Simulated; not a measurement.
Species: the boron ion B2+. Configuration: [He] 2s0.75 3s0.25 (fractional occupations, a model configuration). All-electron calculation, scalar-relativistic Kohn-Sham, BLYP, spin-polarised, spherical densities, finite nucleus; open shells are filled with parallel spins first; Fermi nuclear charge, rms radius 2.406 fm. Program: a radial shooting solver on a logarithmic mesh with Libxc functionals.

Local quantities along the radius. ELF = 1/(1 + alpha^2) is the electron localisation function; alpha = (tau - tau_W)/tau_unif compares the Pauli kinetic energy density with that of the uniform gas (summed over spins); 4 pi r^2 rho is in e/bohr. tau is taken from the large components.

| r (bohr) | ELF | alpha | 4 pi r^2 rho |
|---|---|---|---|
| 0.02226 | 1.000 | 3.597e-06 | 0.3591 |
| 0.02785 | 1.000 | 5.978e-06 | 0.5312 |
| 0.03512 | 1.000 | 0.00001031 | 0.7852 |
| 0.04394 | 1.000 | 0.00001783 | 1.125 |
| 0.05541 | 1.000 | 0.00003236 | 1.595 |
| 0.06932 | 1.000 | 0.00005952 | 2.172 |
| 0.08742 | 1.000 | 0.0001168 | 2.886 |
| 0.1094 | 1.000 | 0.0002362 | 3.637 |
| 0.1379 | 1.000 | 0.0005238 | 4.370 |
| 0.1726 | 1.000 | 0.001226 | 4.883 |
| 0.2176 | 1.000 | 0.003288 | 5.029 |
| 0.2723 | 1.000 | 0.009677 | 4.675 |
| 0.3433 | 0.999 | 0.03487 | 3.806 |
| 0.4296 | 0.980 | 0.1446 | 2.682 |
| 0.5417 | 0.645 | 0.7413 | 1.571 |
| 0.6777 | 0.098 | 3.031 | 0.8448 |
| 0.8547 | 0.069 | 3.677 | 0.5424 |
| 1.069 | 0.545 | 0.9139 | 0.5341 |
| 1.348 | 0.968 | 0.1828 | 0.5524 |
| 1.687 | 0.938 | 0.2573 | 0.4476 |
| 2.128 | 0.329 | 1.428 | 0.2618 |
| 2.662 | 0.027 | 6.034 | 0.1358 |
| 3.357 | 0.040 | 4.913 | 0.09672 |
| 4.2 | 0.470 | 1.062 | 0.08109 |
| 5.296 | 0.963 | 0.1958 | 0.04486 |
| 6.626 | 0.998 | 0.04592 | 0.01386 |
| 8.356 | 1.000 | 0.01205 | 0.001944 |
| 10.45 | 1.000 | 0.003693 | 0.0001229 |

On this mesh the ELF has minima near r = 0.76, 3.0 bohr, which separate the shells, and maxima near 1.5 (0.98).

Timing: the calculation behind this took 0.23 s of wall time on one thread of Arm Neoverse N1. The host was shared with other jobs, which can slow a run.
